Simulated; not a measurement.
**Which method gave which barrier?**

Saddle point of CH7ClOSi, closed shell (CH₅ClSi ([CH3][SiH2][Cl]) + H₂O → SiH₃ClO ([OH][SiH2][Cl]) + CH₄; bonds formed: Si1–O7, C2–H6; bonds broken: Si1–C2, H6–O7), PBE0-D4/def2-TZVP structure:

```tsv
atom	x (Å)	y (Å)	z (Å)
Si1	-0.4491	0.4300	-0.7496
C2	0.3237	-1.0047	0.6575
H3	-1.8879	0.6869	-0.5763
H4	0.4394	1.1772	-1.6689
Cl5	-0.6754	-1.2230	-2.1052
H6	0.3296	0.2798	0.8493
O7	-0.0013	1.5405	0.6712
H8	0.6934	-0.9517	1.6950
H9	1.0935	-1.4786	0.0547
H10	-0.5798	-1.6110	0.6878
H11	0.7138	2.1550	0.4846
```

Computed with an electronic-structure code (basis: def2-TZVPP, with def2-QZVPP for the basis limit); correlated methods freeze the cores. Extrapolation: Hartree–Fock as exp(−7.88 √X), correlation as X^−2.97. Four methods, as single points on the PBE0-D4 structures, gave these electronic barriers from the start structure: 40.28, 44.36, 52.70, 65.91 kcal/mol.

Q: The methods were, in alphabetical order, BHLYP-D4, HF, PBE-D4, PBE0-D4. Which gave which? (Judge from chemistry; the calculation decides.)

A: The calculation gives: PBE-D4 40.28; PBE0-D4 44.36; BHLYP-D4 52.70; HF 65.91 kcal/mol. For comparison, CCSD(T) at an estimated basis limit (MP2 extrapolated from triple and quadruple zeta, plus CCSD(T) − MP2 in triple zeta) gives 48.64 kcal/mol.

T1 diagnostic: at most 0.011.

Labels in which every atom is bracketed show which atoms are joined, not bond orders.

For scale, one of the runs: CCSD(T)/def2-TZVPP, 244 basis functions, launched by `dft run in.yaml --threads 4 --pin off --events-out ev --progress --plain --max-ram 9574MiB`. Hardware: 4 CPU threads of an Intel Xeon, shared host. Wall time 2.1 min; peak host memory 4.7 GiB.
